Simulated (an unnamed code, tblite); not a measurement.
Cost and result up the ladder for LaCp2F(THF) (C₁₄H₁₈FLaO) (35 atoms). Charge 0, multiplicity 1. Geometry: PBE-D4/def2-SVP.

Cartesian coordinates in Å:
```
La -0.163 1.281 0.235
C 0.326 2.146 2.890
C 1.416 2.683 2.136
C 2.252 1.603 1.741
C 1.685 0.396 2.256
C 0.502 0.733 2.974
H -0.478 2.724 3.367
H 1.584 3.745 1.907
H 3.178 1.687 1.156
H 2.116 -0.610 2.159
H -0.155 0.033 3.509
C -2.961 1.718 0.118
C -2.782 0.899 1.275
C -2.413 -0.406 0.836
C -2.367 -0.392 -0.592
C -2.711 0.918 -1.036
H -3.272 2.772 0.113
H -2.928 1.211 2.318
H -2.237 -1.277 1.484
H -2.154 -1.255 -1.239
H -2.776 1.254 -2.079
F 0.418 2.596 -1.419
O 0.947 -0.687 -0.981
C 1.030 -0.649 -2.437
C 1.478 -2.052 -2.836
C 0.815 -2.919 -1.755
C 0.986 -2.057 -0.505
H 1.729 0.162 -2.720
H 0.023 -0.402 -2.843
H 1.166 -2.317 -3.865
H 2.584 -2.138 -2.782
H -0.263 -3.064 -1.981
H 1.277 -3.919 -1.644
H 0.180 -2.189 0.246
H 1.966 -2.228 -0.008
```

The unnamed code on 2 threads of AMD EPYC 7R13 on a shared host and a share (18 GiB) of an NVIDIA H100 80GB HBM3; xTB runs through tblite. Times are rough, summed over both states, and most runs start from the orbitals of an earlier one. PBE0-D4/def2-TZVP serves as the yardstick here, not as an exact answer. The other state is a doublet.

In the def2 sets La takes a core potential; there is no spin–orbit coupling. The xTB rows come from tblite. Single mean-field runs in def2-TZVP are fitted with def2-universal-jkfit.

Raw xTB energies of ions are shifted by several eV.

```json
{"level": "GFN2-xTB", "functions": "91", "wall time": "-", "vertical IE (eV)": "11.78", "difference from PBE0-D4/def2-TZVP (eV)": "4.20"}
{"level": "GFN1-xTB", "functions": "109", "wall time": "-", "vertical IE (eV)": "12.31", "difference from PBE0-D4/def2-TZVP (eV)": "4.72"}
{"level": "PBE-D4/def2-TZVP", "functions": "644", "wall time": "18 s", "vertical IE (eV)": "7.33", "difference from PBE0-D4/def2-TZVP (eV)": "-0.25"}
{"level": "BHLYP-D4/def2-TZVP (with forces)", "functions": "644", "wall time": "21 s", "vertical IE (eV)": "7.64", "difference from PBE0-D4/def2-TZVP (eV)": "0.05"}
{"level": "PBE0-D4/def2-TZVP", "functions": "644", "wall time": "22 s", "vertical IE (eV)": "7.59", "difference from PBE0-D4/def2-TZVP (eV)": "0.00"}
```
